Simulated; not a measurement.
The numbers below are computed, except where a source is named.
All-electron atom: P3+ in [Ne] 3s1.5 4s0.5 (fractional occupations, a model configuration).

Code: a radial shooting solver on a logarithmic mesh with Libxc functionals. Model: scalar-relativistic Kohn-Sham, LDA (Slater exchange, Perdew-Wang correlation), spin-polarised, spherical densities, point nucleus; open shells are filled with parallel spins first.

Energy parts (hartree):
part                      energy
total                 -338.10945
kinetic                338.95534
electron-nucleus      -789.47473
Hartree                133.15383
exchange-correlation   -20.74389

Orbitals (lengths in bohr, moments of r in powers of bohr; r(90%) holds 90 % of the orbital's charge):
| orbital | occ. | eigenvalue (hartree) | r(90%) | <r^2> | <1/r> |
|---|---|---|---|---|---|
| 1s up | 1 | -77.93107 | 0.186 | 0.01453 | 14.60 |
| 1s down | 1 | -77.92490 | 0.186 | 0.01453 | 14.60 |
| 2s up | 1 | -7.93439 | 0.817 | 0.3224 | 2.821 |
| 2s down | 1 | -7.92681 | 0.816 | 0.3219 | 2.822 |
| 2p up | 3 | -6.15320 | 0.808 | 0.2928 | 2.720 |
| 2p down | 3 | -6.14551 | 0.807 | 0.2920 | 2.722 |
| 3s up | 1 | -1.79211 | 2.43 | 3.081 | 0.8442 |
| 3s down | 0.5 | -1.74998 | 2.44 | 3.095 | 0.8426 |
| 3p up | 0 | -1.41026 | 2.71 | 3.735 | 0.7567 |
| 3p down | 0 | -1.36965 | 2.72 | 3.761 | 0.7541 |
| 3d up | 0 | -0.90300 | 3.33 | 5.346 | 0.5691 |
| 3d down | 0 | -0.86492 | 3.36 | 5.426 | 0.5664 |
| 4s up | 0.5 | -0.72521 | 5.17 | 14.91 | 0.3788 |
| 4s down | 0 | -0.69468 | 5.26 | 15.30 | 0.3746 |
| 4f up | 0 | -0.39307 | 6.46 | 22.16 | 0.2540 |
| 4f down | 0 | -0.36935 | 6.77 | 24.15 | 0.2445 |
| 5s up | 0 | -0.36667 | 9.00 | 46.43 | 0.2187 |
| 5s down | 0 | -0.35696 | 9.19 | 48.44 | 0.2139 |

The highest occupied level is 4s up at -19.734 eV. The configuration is held as typed, so some empty levels lie below it. Summed over all electrons, <r^2> = 14.51 bohr^2, which gives a Langevin (diamagnetic) susceptibility term of -11.5 x 10^-6 cm^3/mol. The density falls to 0.001 e/bohr^3 at r = 3.89 bohr.

Cost: the run behind this took 0.15 s of wall time on one thread (processor not recorded).
